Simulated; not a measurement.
Values are calculated unless marked as measured or tabulated.
All-electron atom: W2+ in [Kr] 4d10 4f14 5s2 5p4 5d4 6p2 (not the ground configuration). Level of theory: scalar-relativistic Kohn-Sham, exchange-only LDA, spin-unpolarised, spherical densities, finite nucleus; Fermi nuclear charge, rms radius 5.3658 fm (a radial shooting solver on a logarithmic mesh with Libxc functionals).

Local quantities along the radius. ELF = 1/(1 + alpha^2) is the electron localisation function; alpha = (tau - tau_W)/tau_unif compares the Pauli kinetic energy density with that of the uniform gas. tau is taken from the large components.

r (bohr)	ELF	alpha
0.0006768	1.000	0.02231
0.0007879	0.999	0.02259
0.0009173	0.999	0.02301
0.001068	0.999	0.02360
0.001243	0.999	0.02439
0.001447	0.999	0.02542
0.001685	0.999	0.02677
0.001961	0.999	0.02850
0.002302	0.999	0.03085
0.00268	0.999	0.03375
0.003119	0.999	0.03752
0.003632	0.998	0.04246
0.004228	0.998	0.04905
0.004922	0.997	0.05797
0.00573	0.995	0.07032
0.00667	0.992	0.08782
0.007765	0.987	0.1133
0.00904	0.978	0.1512
0.01052	0.958	0.2095
0.01225	0.917	0.3005
0.01426	0.836	0.4428
0.0166	0.698	0.6579
0.01933	0.526	0.9494
0.0225	0.389	1.254
0.02641	0.331	1.421
0.03074	0.366	1.316
0.03579	0.477	1.046
0.04167	0.616	0.7902
0.04851	0.713	0.6338
0.05647	0.742	0.5897
0.06574	0.692	0.6677
0.07653	0.555	0.8960
0.08909	0.398	1.230
0.1037	0.347	1.373
0.1207	0.440	1.128
0.1406	0.608	0.8034
0.1636	0.713	0.6344
0.1905	0.700	0.6547
0.2218	0.532	0.9371
0.2582	0.309	1.496
0.303	0.293	1.553
0.3527	0.496	1.009
0.4106	0.674	0.6959
0.478	0.712	0.6360
0.5565	0.643	0.7447
0.6479	0.493	1.013
0.7542	0.357	1.343
0.878	0.334	1.412
1.022	0.415	1.188
1.19	0.490	1.020
1.385	0.463	1.078
1.613	0.332	1.417
1.877	0.196	2.028
2.186	0.134	2.539
2.544	0.144	2.434
2.962	0.204	1.974
3.476	0.266	1.659
4.047	0.259	1.693
4.711	0.175	2.168
5.484	0.075	3.519
6.385	0.019	7.259
7.433	0.003	19.24
8.653	0.000	66.85

On this mesh the ELF has minima near r = 0.026, 0.10, 0.30, 0.88, 2.2 bohr, which separate the shells, and maxima near 0.056 (0.74), 0.16 (0.71), 0.48 (0.71), 1.2 (0.49), 3.5 (0.27).

Run time: the run behind this needed 0.16 s of wall time on one thread (processor not recorded).
